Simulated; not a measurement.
Results at the PBE0-D4/def2-TZVP geometry: size of the dipole moment (ωB97M-V/def2-TZVPP) 2.74 D; HOMO energy (B3LYP/def2-TZVPP) -8.51 eV; LUMO energy (PBE0/def2-TZVPP) -4.15 eV.

Each molecule was computed in one conformer, which needn't be the lowest.

Which molecule gave them?
A. `C[N]=[W](=[N]C)([N](C)C)[N](C)C`
B. `[O]=[W]([OH])([OH])=[S]`
C. `[O]=[W]([OH])([Cl])([Cl])[Cl]`
D. `C[O][W]([OH])([OH])([O]C)([O]C)[O]C`

C. The others give `C[O][W]([OH])([OH])([O]C)([O]C)[O]C`: 0.86, -7.39, -1.47; `[O]=[W]([OH])([OH])=[S]`: 2.83, -7.38, -2.21; `C[N]=[W](=[N]C)([N](C)C)[N](C)C`: 0.30, -5.43, 0.13.

B3LYP here is the variant with VWN-RPA as its local correlation; programs differ in this.

Wall-clock times of runs on species here: PBE0-D4/def2-TZVP vibrational analysis (2 runs), 95 s to 2.9 min each. They ran on 4 threads of Arm Neoverse V1. Shared hosts; development build.
